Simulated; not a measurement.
Reactions of C₇H₁₆, SMILES `CCC(CC)CC`.

Program: an electronic-structure code. Geometries: PBE0-D4/def2-TZVP. ΔE: electronic, gas phase. CCSD(T)/CBS adds triple-zeta CCSD(T) − MP2 to the extrapolated MP2 energy (def2 sets, frozen cores). This one scheme is used for every species, atoms too. Open shells (•) are unrestricted, without spin–orbit coupling. Spin–orbit coupling would lower the free atoms: a little for C. One conformer a species, not always the lowest.

Q: Order these by ΔE at CCSD(T)/CBS, lowest first. (An estimate is asked.)
A. `CCC(CC)CC` + `[OH][AlH2]` → `CC[O][AlH2]` + `CCCCC`
B. `CCC(CC)CC` → 7 C• + 16 H•
C. `CCC(CC)CC` + `CC` → `CCCC(CC)CC` + CH₄
D. `CCC(CC)CC` + H₂O → `CCC(O)CC` + `CC`
E. `CCC(CC)CC` + `O[Si](O)(O)S` → `CCS[Si](O)(O)O` + `CCCCC`

A: C (-9.9 kJ/mol), E (+7.7 kJ/mol), D (+32.6 kJ/mol), A (+48.8 kJ/mol), B (+9137.0 kJ/mol).

Largest T1 diagnostic: 0.012, for `[OH][AlH2]`.

Wall times of runs on species here: PBE0-D4/def2-TZVP relaxation (11 runs), 0.8 to 58 s each. They ran on 2 to 6 threads of AMD EPYC 7R13 (where recorded), plus one NVIDIA H100 GPU for 5 of the runs. Some shared hosts and GPUs; development build.
